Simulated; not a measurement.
Values are calculated unless marked as measured or tabulated.
All-electron atom: Zr I in [Ar] 3d10 4s2 4p5.5 4d2 5s2 5p0.5 (fractional occupations, a model configuration). Code: a radial shooting solver on a logarithmic mesh with Libxc functionals. Model: Dirac Kohn-Sham, PBEsol, spin-unpolarised, spherical densities, finite nucleus; open shells fill j = l - 1/2 first; Fermi nuclear charge, rms radius 4.2694 fm.

Normalised radial functions P(r) = r R(r) (large component), r in bohr:

r	4d5/2	5p3/2
0.001256	0.0000	0.0001
0.001965	0.0000	0.0003
0.0031	0.0000	0.0007
0.004853	0.0000	0.0016
0.007595	0.0001	0.0036
0.01198	0.0005	0.0081
0.01876	0.0018	0.0172
0.02936	0.0061	0.0337
0.04632	0.0193	0.0584
0.0725	0.0539	0.0801
0.1135	0.1285	0.0685
0.179	0.2453	-0.0112
0.2802	0.3238	-0.1134
0.4386	0.2099	-0.0904
0.692	-0.1680	0.1070
1.083	-0.5853	0.2151
1.695	-0.7105	-0.0052
2.675	-0.5027	-0.3699
4.186	-0.2257	-0.5009
6.552	-0.0537	-0.3147
10.34	-0.0050	-0.0945
16.18	-0.0001	-0.0112

4d5/2 (empty): eigenvalue -5.321 eV, 1 radial node at r = 0.581 bohr, <r> = 2.13 bohr, 90 % of the charge inside 3.46 bohr. 5p3/2 (empty): eigenvalue -1.901 eV, 3 radial nodes at r = 0.171, 0.555, 1.68 bohr, <r> = 4.81 bohr, 90 % of the charge inside 7.30 bohr.

Timing: the calculation behind this took 0.12 s of wall time on one thread (processor not recorded).
